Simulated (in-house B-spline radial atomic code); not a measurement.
**Ionising the nobelium ion No⁹⁺ with different functionals**

Computed with an all-electron radial atomic-structure program (B-spline basis): four-component Dirac-Coulomb Hamiltonian, Fermi nucleus of rms radius 5.89892 fm, spin-restricted, spherical fractional occupations for the functionals, and exact exchange of hybrids averaged over the configuration. The ionisation energy is the difference of two self-consistent energies, [Rn] 5f7 → [Rn] 5f6, without Breit or QED terms; ε is the level of the shell that loses the electron (mean over j). The electron is taken from both j subshells in proportion to 2j + 1, so the result is a j average, not the step between ground levels.

```
 method                    rung  ΔSCF (eV)  -ε(5f) (eV)
   PBE0           global hybrid          ?            ?
  B3LYP           global hybrid          ?            ?
  HSE06  range-separated hybrid     167.61       159.10
LC-wPBE  range-separated hybrid     167.70       161.77
```

Problem. What does B3LYP give?

Solution. ΔSCF 167.56 eV, and -ε(5f) = 158.77 eV.

Problem. What does PBE0 give?

Solution. ΔSCF 167.67 eV, and -ε(5f) = 159.57 eV.

Problem. Among the functionals, which spreads more, the ΔSCF values or the orbital energies?

Solution. The orbital energies: ΔSCF values span about 0.14 eV and the orbital energies 2.99 eV; here energy differences depend much less on the functional than eigenvalues do.

Problem. How do they compare with the NIST value?

Solution. NIST lists 170 eV ± 2.2 (tabulated theory, ground level to ground level). Errors run from -2.44 to -2.30 eV; all lie within about twice that uncertainty, so the table can't rank the methods.

Cost: 4 timed runs behind this took 4.6 to 16 s of wall time each, on one thread (processor not recorded).
